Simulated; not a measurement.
Tuning the range parameter of LC-ωPBE so that −HOMO meets the ionisation energy; basis def2-SVP. System: cis-Ni(NH3)2(tfac)2 (C10H14F6N2NiO4). Total charge 0; triplet. Geometry: PBE-D4/def2-SVP. The ionised state is a quartet, and HOMO is the level of the spin that leaves.

Geometry of the triplet:

```tsv
atom	x (Å)	y (Å)	z (Å)
Ni1	0.502	1.130	-0.025
N2	2.170	1.893	0.984
H3	2.970	1.925	0.337
H4	2.388	1.179	1.692
H5	2.102	2.796	1.471
N6	-0.111	2.877	-1.017
H7	0.557	3.551	-1.411
H8	-0.719	3.373	-0.349
H9	-0.717	2.558	-1.785
O10	0.841	-0.640	0.936
C11	-0.027	-1.164	1.704
C12	0.077	-2.660	1.915
C13	-1.095	-0.464	2.339
C14	-1.356	0.903	2.173
C15	-2.514	1.532	2.972
F16	-2.041	2.499	3.795
F17	-3.190	0.644	3.736
F18	-3.402	2.112	2.135
O19	-0.752	1.750	1.439
H20	1.132	-2.982	1.827
H21	-0.495	-3.155	1.101
H22	-0.350	-2.990	2.881
H23	-1.761	-1.032	3.000
O24	1.815	0.585	-1.475
C25	1.645	-0.436	-2.214
C26	2.869	-0.940	-2.954
C27	0.420	-1.147	-2.368
C28	-0.784	-0.798	-1.736
C29	-1.994	-1.738	-1.913
F30	-2.227	-2.398	-0.747
F31	-1.817	-2.673	-2.876
F32	-3.109	-1.044	-2.217
O33	-1.033	0.189	-0.975
H34	3.490	-1.539	-2.253
H35	3.486	-0.082	-3.284
H36	2.615	-1.579	-3.820
H37	0.416	-2.033	-3.015
```

Single mean-field runs in def2-SVP are fitted with def2-universal-jkfit.

```json
{"ω (1/bohr)": "0.1", "HOMO (eV)": "-5.76", "LUMO (eV)": "-0.83", "vertical IE (eV)": "6.92", "HOMO + IE (eV)": "1.15"}
{"ω (1/bohr)": "0.2", "HOMO (eV)": "-7.07", "LUMO (eV)": "0.14", "vertical IE (eV)": "7.28", "HOMO + IE (eV)": "0.21"}
{"ω (1/bohr)": "0.3", "HOMO (eV)": "-8.01", "LUMO (eV)": "0.66", "vertical IE (eV)": "7.76", "HOMO + IE (eV)": "-0.25"}
```

Problem. Estimate the row for 0.15 bohr⁻¹.

Solution. 
| ω (1/bohr) | HOMO (eV) | LUMO (eV) | vertical IE (eV) | HOMO + IE (eV) |
| --- | --- | --- | --- | --- |
| 0.15 | -6.45 | -0.28 | 7.07 | 0.62 |

Problem. Where does the tuning condition hold?

Solution. Near ω = 0.25 bohr⁻¹, by linear interpolation.

Run times: 8 timed runs behind this (inputs of 37 atoms) took 7.5 to 15 s of wall time each (median 9.5 s), on one NVIDIA H100 GPU, with 2 threads of AMD EPYC 7R13. Launch command: `dft run in.yaml --threads 2 --pin off --events-out ev --progress --plain --max-ram 22528MiB --backend cuda --devices 0, --max-vram 18GiB`. The hosts and some GPUs were shared, so the times are rough. The program was a development build.
